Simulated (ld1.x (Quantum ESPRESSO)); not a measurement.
Cutoff test, Ac (Z = 89), PAW

```json
{"Element": "actinium (Ac)", "Generator": "ld1.x (Quantum ESPRESSO) 7.5", "Type": "PAW", "Functional": "LDA (PZ)", "Relativity": "scalar-relativistic", "Frozen core": "[Xe] 4f14 5d10", "Valence charge": "11", "Reference configuration": "6s2 6p6 6d1 7s2 7p0", "Partial waves": "6s (bound): rcut 2.65, rcutus 2.90 bohr; 7s (bound): rcut 2.65, rcutus 2.90 bohr; 6p (bound): rcut 2.85, rcutus 3.30 bohr; 7p (bound, empty): rcut 2.85, rcutus 3.30 bohr; 6d (bound): rcut 3.45, rcutus 3.85 bohr; 6d channel at 3.85 Ry: rcut 3.45, rcutus 3.85 bohr; 5f channel at 0.4 Ry: rcut 2.70, rcutus 3.35 bohr; 5f channel at 1.05 Ry: rcut 2.70, rcutus 3.35 bohr", "Local potential": "all-electron potential smoothed inside 3.45 bohr (lloc = -2)", "Core correction": "a·sin(br)/r model core inside 2.45 bohr", "Augmentation charge": "PSQ, inside the norm-conserving radii"}
```

The pseudo-atom Hamiltonian at the reference potential is diagonalised in spherical Bessel functions j_l(qr) that vanish at 20 bohr, with q² up to the cutoff. All-electron valence levels (Ry): 6s -3.0004, 7s -0.3006, 6p -1.4882, 7p -0.0920, 6d -0.1748.

Problem. How do the lowest levels (Ry) of each channel move with the cutoff, and are there ghosts?

Solution.

```tsv
cutoff (Ry)	s #1	s #2	p #1	p #2	p #3	d #1	d #2	f #1	Σ f·Δε (mRy)
8	-3.0000	-0.2912	-1.4879	-0.0811	0.0550	-0.1747	0.0479	0.0914	22.0
10	-3.0001	-0.2985	-1.4880	-0.0880	0.0522	-0.1747	0.0478	0.0914	6.5
12	-3.0003	-0.3004	-1.4881	-0.0914	0.0509	-0.1748	0.0478	0.0913	1.5
15	-3.0004	-0.3005	-1.4882	-0.0918	0.0508	-0.1748	0.0478	0.0880	0.6
18	-3.0004	-0.3006	-1.4882	-0.0919	0.0507	-0.1748	0.0478	0.0123	0.4
21	-3.0004	-0.3006	-1.4882	-0.0919	0.0507	-0.1748	0.0478	0.0070	0.1
400	-3.0004	-0.3007	-1.4882	-0.0920	0.0507	-0.1748	0.0478	-0.0048	0.0
```

Result: no extra level below or beside the all-electron valence levels (s, p, d, f tested); 10 mRy is reached at 10 Ry and 1 mRy at 15 Ry.

Test run stopped at test 2 of 9 (negative rho).

The run behind this took 2.4 s on one thread (processor not recorded).
